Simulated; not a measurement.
**What each rung costs, and what it gives**

Saddle point of CH7GaO2, singlet (GaH₃O₂ ([OH][GaH][OH]) + CH₄ → CH₅GaO₂ ([CH3][Ga]([OH])[OH]) + H₂; bonds formed: Ga1–C6, H2–H5; bonds broken: Ga1–H2, H5–C6), PBE0-D4/def2-TZVP structure:

| atom | x (Å) | y (Å) | z (Å) |
| --- | --- | --- | --- |
| Ga1 | -0.4813 | 0.4939 | -0.1203 |
| H2 | 1.0205 | 1.2210 | -0.7393 |
| O3 | -1.6052 | 0.0939 | -1.4527 |
| O4 | -1.0657 | 1.2568 | 1.3817 |
| H5 | 1.1606 | 0.2436 | -0.2590 |
| C6 | 0.8897 | -1.0475 | 0.4550 |
| H7 | -1.1910 | 0.0667 | -2.3169 |
| H8 | -1.8653 | 1.7687 | 1.2441 |
| H9 | 0.4582 | -1.9192 | -0.0416 |
| H10 | 0.7033 | -1.0694 | 1.5307 |
| H11 | 1.9761 | -1.1087 | 0.3183 |

Barriers are electronic and count from the start structure reached by relaxing down the imaginary mode.

Program: an electronic-structure code. Basis: as named in each row. Cores are frozen in the correlated methods. Filled d shells of the heavier atoms are correlated. The def2 sets are not built for correlating such inner shells, so the correlated values are less sure here. B3LYP uses VWN-RPA correlation. Extrapolation: Hartree–Fock as exp(−7.88 √X), correlation as X^−2.97.

Times are rough, for one single point on 8 threads of a shared host (Intel Xeon 6975P-C).

The estimate by CCSD(T) at an estimated basis limit (MP2 extrapolated from triple and quadruple zeta, plus CCSD(T) − MP2 in triple zeta) is 56.24 kcal/mol.

```tsv
method	basis	time (s)	barrier (kcal/mol)	method less estimate
HF	STO-3G	under 1	101.89	45.65
PBE-D4	STO-3G	under 1	81.76	25.52
SPW92	def2-SVP	under 1	42.31	-13.93
PBE-D4	def2-SVP	under 1	49.57	-6.67
B3LYP-D4	6-31G	under 1	61.07	4.83
PBE0-D4	def2-SVP	under 1	52.35	-3.89
SPW92	def2-TZVPP	under 1	43.22	-13.02
PBE-D4	def2-TZVPP	under 1	50.44	-5.80
BLYP-D4	def2-TZVPP	under 1	55.87	-0.37
B3LYP-D4	def2-TZVPP	under 1	57.29	1.05
BHLYP-D4	def2-TZVPP	under 1	60.62	4.38
PBE0-D4	def2-TZVPP	under 1	52.78	-3.46
CAM-B3LYP-D4	def2-TZVPP	1	58.08	1.84
wB97M-V	def2-SVP	1	55.62	-0.62
r2SCAN-D4	def2-TZVPP	1	51.90	-4.34
r2SCAN0-D4	def2-TZVPP	2	53.82	-2.41
PBE-QIDH	def2-TZVPP	2	54.93	-1.31
B2PLYP	def2-TZVPP	2	57.97	1.73
CCSD(T)	def2-SVP	2	60.10	3.86
B97M-V	def2-TZVPP	2	55.53	-0.71
wB97X-V	def2-TZVPP	2	57.45	1.21
wB97M-V	def2-TZVPP	2	57.14	0.90
RPA on PBE	def2-TZVPP	2	56.73	0.49
MP2	def2-QZVPP	8	55.75	-0.49
CCSD(T)	def2-TZVPP	21	56.72	0.48
```

All methods are single points on the PBE0-D4 structures.

T1 diagnostic: at most 0.014.

Labels in which every atom is bracketed show which atoms are joined, not bond orders.
